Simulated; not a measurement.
A set of 12 reactions (redistribution), with CCSD(T)/CBS values in kJ/mol:

```json
{"reaction": "`Cl[SiH2]Cl` + `B[CH2][GeH3]` → `BC[SiH2]Cl` + `[Cl][GeH3]`", "ΔE": "16.9"}
{"reaction": "`CB(N)C[SiH3]` + `BN[SiH2]OC` → `BNB(C)N` + `CO[SiH2]C[SiH3]`", "ΔE": "-18.3"}
{"reaction": "`F[SiH](F)S[SiH2]Cl` + `O=COC[SiH3]` → `O=COC[SiH2]Cl` + `F[SiH](F)S[SiH3]`", "ΔE": "-2.1"}
{"reaction": "`OCBBr` + `[CH3][AlH][SiH3]` → `OCB[SiH3]` + `[CH3][AlH][Br]`", "ΔE": "-55.0"}
{"reaction": "`[CH3][AlH][SiH2]Cl` + `C[SiH2]OC(F)(F)F` → `FC(F)(F)[SiH2]Cl` + `[CH3][AlH][O][SiH2]C`", "ΔE": "-152.3"}
{"reaction": "`[OH][Ti-]1([F])([F])[O]C=CC=[O+]1` + `C#[C][Al]([CH3])[CH3]` → `C#[C][Ti]([OH])([F])[F]` + `[CH3][Al-]1([CH3])[O]C=CC=[O+]1`", "ΔE": "-47.1"}
{"reaction": "`O[SiH]([SiH3])Cl` + `O=C1N[SiH]1F` → `O[Si](F)([SiH3])Cl` + `O=C1N[SiH2]1`", "ΔE": "-10.1"}
{"reaction": "`O[SiH]([SiH3])Cl` + `Br[SiH]1CCO1` → `O[Si]([SiH3])(Cl)Br` + `C1C[SiH2]O1`", "ΔE": "6.3"}
{"reaction": "`[SiH3][AlH][PH2]` + `C[SiH2][GeH2][CH3]` → `C[SiH2][GeH2][PH2]` + `[CH3][AlH][SiH3]`", "ΔE": "12.6"}
{"reaction": "`Cl[SiH2]Cl` + `F[SiH2]SS` → `SS[SiH2]Cl` + `F[SiH2]Cl`", "ΔE": "-6.8"}
{"reaction": "`[OH][AlH][NH][SiH3]` + `CB1B[SiH2]1` → `[SiH3]B1B[SiH2]1` + `C[NH][AlH][OH]`", "ΔE": "125.9"}
{"reaction": "`B[SiH](C)CF` + `C[CH2][Zn][CH3]` → `B[SiH](C)CC` + `[CH3][Zn][CH2]F`", "ΔE": "-3.6"}
```

Computed with an electronic-structure code on PBE0-D4/def2-TZVP structures; ΔE is electronic, products minus reactants. CCSD(T)/CBS adds triple-zeta CCSD(T) − MP2 to the extrapolated MP2 energy (def2 sets, frozen cores). This one scheme is used for every species. Functionals use def2-TZVPP. B3LYP here is the variant with VWN-RPA as its local correlation; programs differ in this. For Br, Ge, Ti outer-core shells are correlated without core-valence functions, which leaves a few kJ/mol of doubt a bond. Scalar relativity is left out up to krypton. Each species was taken in one conformer, which may not be the lowest.

**Question.** Give the mean, mean absolute and largest difference (level minus CCSD(T)/CBS, kJ/mol) for: PBE-D4, r2SCAN-D4, PBE0-D4, ωB97M-V, PBE, PBE0, B3LYP, MP2/def2-TZVPP, CCSD/def2-TZVPP, CCSD(T)/def2-TZVPP, HF/def2-QZVPP, MP2/def2-QZVPP, SCS-MP2/def2-QZVPP, HF/CBS(def2). (Estimate.)

**Answer.** The calculation gave: 
```tsv
level	mean	mean absolute	largest
PBE-D4	1.1	5.0	19.7
r2SCAN-D4	0.2	2.7	8.3
PBE0-D4	0.6	4.8	23.3
ωB97M-V	-1.3	3.1	-7.7
PBE	1.5	5.0	20.3
PBE0	1.0	4.7	23.8
B3LYP	-0.8	2.9	7.8
MP2/def2-TZVPP	-0.8	2.2	-11.6
CCSD/def2-TZVPP	0.0	2.1	-6.1
CCSD(T)/def2-TZVPP	0.5	1.8	6.0
HF/def2-QZVPP	-1.8	7.0	21.1
MP2/def2-QZVPP	-1.2	2.6	-10.4
SCS-MP2/def2-QZVPP	-1.9	3.0	-11.1
HF/CBS(def2)	-1.9	7.0	21.2
```

The largest T1 diagnostic in the set is 0.023, for `[OH][Ti-]1([F])([F])[O]C=CC=[O+]1` (customary mark 0.02).

CCSD(T)/CBS is a level of theory with its own doubt, and the functionals carry their triple-zeta basis error, so these figures describe this set and don't rank the functionals.

Wall times of runs on species here (5 to 17 atoms): PBE-D4/def2-TZVPP single point (45 runs), 0.9 to 11 s each on 2 to 4 threads, plus one NVIDIA H100 GPU for 5 of the runs; r2SCAN-D4/def2-TZVPP single point (45 runs), 1.5 to 18 s each on 2 to 4 threads, plus one NVIDIA H100 GPU for 5 of the runs; wB97M-V/def2-TZVPP single point (45 runs), 3.2 to 51 s each on 2 to 4 threads, plus one NVIDIA H100 GPU for 5 of the runs; CCSD(T)/def2-QZVPP single point (2 runs), 13 to 14 s each on one NVIDIA H100 GPU, with 2 threads; PBE0-D4/def2-TZVP relaxation (45 runs), 4.6 s to 7.7 min each on 2 to 4 threads, plus one NVIDIA H100 GPU for 6 of the runs; PBE0-D4/def2-TZVP vibrational analysis (33 runs), 14 s to 5.8 min each on 2 to 4 threads, plus one NVIDIA H100 GPU for 2 of the runs. They ran on various AMD EPYC, Arm Neoverse and Intel Xeon processors (where recorded). Some hosts and some GPUs were shared, and the program was a development build.
